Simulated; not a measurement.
Reactions of `O=CCC=O`.

Gas-phase electronic energies from the program, PBE0-D4/def2-TZVP geometries. CCSD(T)/CBS adds triple-zeta CCSD(T) − MP2 to the extrapolated MP2 energy (def2 sets, frozen cores). This one scheme is used for every species. One conformer a species, not always the lowest.

```tsv
reaction	HF/CBS(def2) (kJ/mol)	CCSD(T)/CBS(def2) (kJ/mol)
`O=CCC=O` + `OC[SiH2]O` → `O=CO[SiH2]CO` + `CC=O`	-64	-51
`O=CCC=O` + `CNC=N` → `CN(C=N)C=O` + `CC=O`	-65	-69
`O=CCC=O` + `N=C[SiH3]` → `O=C/N=C\[SiH3]` + `CC=O`	-27	-29
`O=CCC=O` + `C=C` → `C=CCC=O` + `C=O`	16	15
```

Largest T1 diagnostic: 0.017, for `O=C/N=C\[SiH3]`.

Wall times of runs on species here: PBE0-D4/def2-TZVP vibrational analysis (8 runs), 4 s to 5.7 min each. They ran on 2 to 4 threads of various AMD EPYC and Arm Neoverse processors (where recorded). Some shared hosts; development build.
